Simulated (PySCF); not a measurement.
H3BF3N, charge -1, doublet, at the geometry of the source list (a state made from the parent by changing its charge; the spin is typed, not shown lowest) (in this run its highest filled SCF level lies above zero, so its values depend strongly on the basis, on diffuse functions most of all), with bond 2-1 at 2.0 times its length; B3LYP/STO-3G (PySCF).

The PySCF input:
```python
from pyscf import gto, scf, dft

mol = gto.Mole()
mol.atom = '''
    B    -0.10450000    0.52980000    0.66980000
    F     2.41050000    1.24300000    1.34240000
    F    -0.73210000   -0.22820000    1.59350000
    F    -0.85430000    1.53830000    0.17730000
    N     0.10540000   -0.53430000   -0.67550000
    H    -0.51130000   -0.22850000   -1.42320000
    H    -0.13300000   -1.47620000   -0.37730000
    H     1.07680000   -0.48730000   -0.97070000
'''
mol.basis = 'sto-3g'
mol.charge = -1
mol.spin = 1
mol.verbose = 4
mol.build()

mf = dft.UKS(mol)
mf.xc = 'b3lyp'
mf.init_guess = 'sap'
mf.kernel()
```

The log (banner, timings and long lists left out):

```
PySCF version 2.14.0

[INPUT] verbose = 4
[INPUT] num. atoms = 8
[INPUT] num. electrons = 43
[INPUT] charge = -1
[INPUT] spin (= nelec alpha-beta = 2S) = 1
[INPUT] symmetry False subgroup None
[INPUT] Mole.unit = angstrom
[INPUT] Symbol           X                Y                Z      unit          X                Y                Z       unit  Magmom
[INPUT]  1 B     -0.104500000000   0.529800000000   0.669800000000 AA   -0.197476380017   1.001176900795   1.265738558234 Bohr   0.0
[INPUT]  2 F      2.410500000000   1.243000000000   1.342400000000 AA    4.555184823264   2.348929572834   2.536768349616 Bohr   0.0
[INPUT]  3 F     -0.732100000000  -0.228200000000   1.593500000000 AA   -1.383468495794  -0.431235501626   3.011278579494 Bohr   0.0
[INPUT]  4 F     -0.854300000000   1.538300000000   0.177300000000 AA   -1.614393028216   2.906965697418   0.335048441885 Bohr   0.0
[INPUT]  5 N      0.105400000000  -0.534300000000  -0.675500000000 AA    0.199177133529  -1.009680668355  -1.276509997144 Bohr   0.0
[INPUT]  6 H     -0.511300000000  -0.228500000000  -1.423200000000 AA   -0.966216967490  -0.431802419463  -2.689458220481 Bohr   0.0
[INPUT]  7 H     -0.133000000000  -1.476200000000  -0.377300000000 AA   -0.251333574567  -2.789613705083  -0.712993666798 Bohr   0.0
[INPUT]  8 H      1.076800000000  -0.487300000000  -0.970700000000 AA    2.034857090932  -0.920863540501  -1.834357149115 Bohr   0.0

nuclear repulsion = 164.423156339218
number of shells = 18
number of NR pGTOs = 84
number of NR cGTOs = 28
basis = sto-3g
ecp = {}

******** <class 'pyscf.dft.uks.UKS'> ********
method = UKS
initial guess = sap
damping factor = 0
level_shift factor = 0
DIIS = <class 'pyscf.scf.diis.CDIIS'>
diis_start_cycle = 1
diis_space = 8
diis_damp = 0
SCF conv_tol = 1e-09
SCF conv_tol_grad = None
SCF max_cycles = 50
direct_scf = True
direct_scf_tol = 1e-13
number electrons alpha = 22  beta = 21
XC library pyscf.dft.libxc version 7.1.2
    S. Lehtola, C. Steigemann, M. J. T. Oliveira, and M. A. L. Marques,  SoftwareX 7, 1–5 (2018)
XC functionals = b3lyp
    P. J. Stephens, F. J. Devlin, C. F. Chabalowski, and M. J. Frisch,  J. Phys. Chem. 98, 11623 (1994)
radial grids:
    Treutler-Ahlrichs [JCP 102, 346 (1995); DOI:10.1063/1.469408] (M4) radial grids

becke partition: Becke, JCP 88, 2547 (1988); DOI:10.1063/1.454033
pruning grids: <function nwchem_prune>
grids dens level: 3
symmetrized grids: False
atomic radii adjust function: <function treutler_atomic_radii_adjust>
small_rho_cutoff = 0
Set gradient conv threshold to 3.16228e-05
Initial guess from superposition of atomic potentials (doi:10.1021/acs.jctc.8b01089)
This is the Gaussian fit version as described in doi:10.1063/5.0004046.
Found SAP basis sapgrasplarge

WARN: SAP basis coefficients must be equal or closeto total electronic charge: -42.0 !≃ 43
Check fails with value 1.0

tot grids = 100160
init E= -369.845509652062

cycle= 1 E= -374.149715697807  delta_E= -4.3  |g|= 1.04  |ddm|= 5.03
cycle= 2 E= -359.29315320479  delta_E= 14.9  |g|= 1.42  |ddm|= 6.47
cycle= 3 E= -374.822265011377  delta_E= -15.5  |g|= 0.557  |ddm|= 6.86
cycle= 4 E= -375.013227004241  delta_E= -0.191  |g|= 0.227  |ddm|= 0.615
cycle= 5 E= -375.092022567373  delta_E= -0.0788  |g|= 0.155  |ddm|= 0.565
cycle= 6 E= -375.143970576333  delta_E= -0.0519  |g|= 0.104  |ddm|= 0.442
cycle= 7 E= -375.134726366303  delta_E= 0.00924  |g|= 0.103  |ddm|= 0.429
cycle= 8 E= -375.126863978403  delta_E= 0.00786  |g|= 0.115  |ddm|= 0.141
cycle= 9 E= -375.137023819095  delta_E= -0.0102  |g|= 0.102  |ddm|= 0.153
cycle= 10 E= -375.148534635641  delta_E= -0.0115  |g|= 0.083  |ddm|= 0.147
cycle= 11 E= -375.156205539495  delta_E= -0.00767  |g|= 0.0608  |ddm|= 0.106
cycle= 12 E= -375.161051091164  delta_E= -0.00485  |g|= 0.0391  |ddm|= 0.0936
cycle= 13 E= -375.164203199367  delta_E= -0.00315  |g|= 0.00852  |ddm|= 0.135
cycle= 14 E= -375.16435201019  delta_E= -0.000149  |g|= 0.00049  |ddm|= 0.0369
cycle= 15 E= -375.164352329579  delta_E= -3.19e-07  |g|= 0.000429  |ddm|= 0.00274
cycle= 16 E= -375.164352721303  delta_E= -3.92e-07  |g|= 6.16e-05  |ddm|= 0.00213
cycle= 17 E= -375.164352721784  delta_E= -4.81e-10  |g|= 7.02e-05  |ddm|= 0.000548
cycle= 18 E= -375.164352734297  delta_E= -1.25e-08  |g|= 2.18e-05  |ddm|= 0.000381
cycle= 19 E= -375.16435273632  delta_E= -2.02e-09  |g|= 6.33e-06  |ddm|= 0.000234
cycle= 20 E= -375.164352736713  delta_E= -3.93e-10  |g|= 2.6e-06  |ddm|= 0.00013
Extra cycle  E= -375.164352736758  delta_E= -4.49e-11  |g|= 1.93e-06  |ddm|= 2.43e-05
converged SCF energy = -375.164352736758  <S^2> = 0.75237175  2S+1 = 2.0023703
```
